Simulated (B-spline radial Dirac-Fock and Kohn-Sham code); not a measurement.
**Elastic scattering of 262 eV electrons by the Pa atom**

The computed values come from a radial atomic solver: relativistic (Dirac) partial waves in the static field of the Dirac-Fock atom with Furness-McCarthy exchange, without polarisation or absorption potentials. Below a few hundred eV the neglected polarisation potential matters, most of all at small angles.

| θ (°) | dσ/dΩ (a₀²/sr) | Sherman function |
| --- | --- | --- |
| 0 | 230 | 0.000 |
| 10 | 36.0 | -0.008 |
| 20 | 9.96 | 0.027 |
| 30 | 5.44 | 0.070 |
| 40 | 0.815 | 0.105 |
| 50 | 0.741 | -0.231 |
| 60 | 1.91 | -0.089 |
| 70 | 1.37 | -0.026 |
| 80 | 0.278 | 0.165 |
| 90 | 0.0931 | 0.238 |
| 100 | 0.303 | -0.124 |
| 110 | 0.231 | -0.271 |
| 120 | 0.177 | -0.247 |
| 130 | 0.332 | -0.035 |
| 140 | 0.276 | 0.018 |
| 150 | 0.0154 | 0.101 |
| 160 | 0.250 | -0.033 |
| 170 | 1.11 | -0.009 |
| 180 | 1.61 | 0.000 |

Q: What integrated cross sections go with this distribution?

A: The total elastic cross section is 24.8 a₀², the first transport cross section 5.69 a₀² and the second, weighted with (3/2) sin²θ, 8.85 a₀². The mean deflection is ⟨1 − cos θ⟩ = 0.229, and 6.5 % of the collisions scatter beyond 90°.

On this grid of angles the cross section has minima near 50°, 90°, 120°, 150°, from interference among the few low partial waves with large phase shifts.

Phase shifts modulo π (rad) for κ = −1 to −5: 1.406, -1.024, -0.425, -0.216, -0.281.
